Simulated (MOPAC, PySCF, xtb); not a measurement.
Precursor series Zr OCH3-Br. Isolated molecules, 0 K electronic values unless said otherwise. One relaxed conformer stands for each flexible species; it need not be the lowest.

Quantity: redistribution energy (mixed species minus the weighted end members), in kcal/mol. Semi-empirical values (MOPAC) are differences of heats of formation.

Level 1: B3LYP/6-31G* (LANL2DZ on Zr) // r2SCAN-D4/def2-SVP (PySCF)
Level 2: PBE/6-31G* (LANL2DZ on Zr) // r2SCAN-D4/def2-SVP (PySCF)
Level 3: GFN2-xTB (xtb)
Level 4: PM6 // r2SCAN-D4/def2-SVP (MOPAC)

| species | level 2 | level 3 | level 4 |
|---|---|---|---|
| 1 of 4 OCH3 replaced by Br: [Zr(OCH3)3(Br)] | -6.48 | -16.7 | -6.11 |
| 3 of 4 OCH3 replaced by Br: [Zr(OCH3)(Br)3] | -5.90 | -15.2 | -4.83 |
| 2 of 4 OCH3 replaced by Br: [Zr(OCH3)2(Br)2] | -8.27 | -21.0 | -7.18 |

**Question.** What does level 1 give for each?

**Answer.** 
- 1 of 4 OCH3 replaced by Br: [Zr(OCH3)3(Br)]: -6.76
- 3 of 4 OCH3 replaced by Br: [Zr(OCH3)(Br)3]: -6.18
- 2 of 4 OCH3 replaced by Br: [Zr(OCH3)2(Br)2]: -8.65
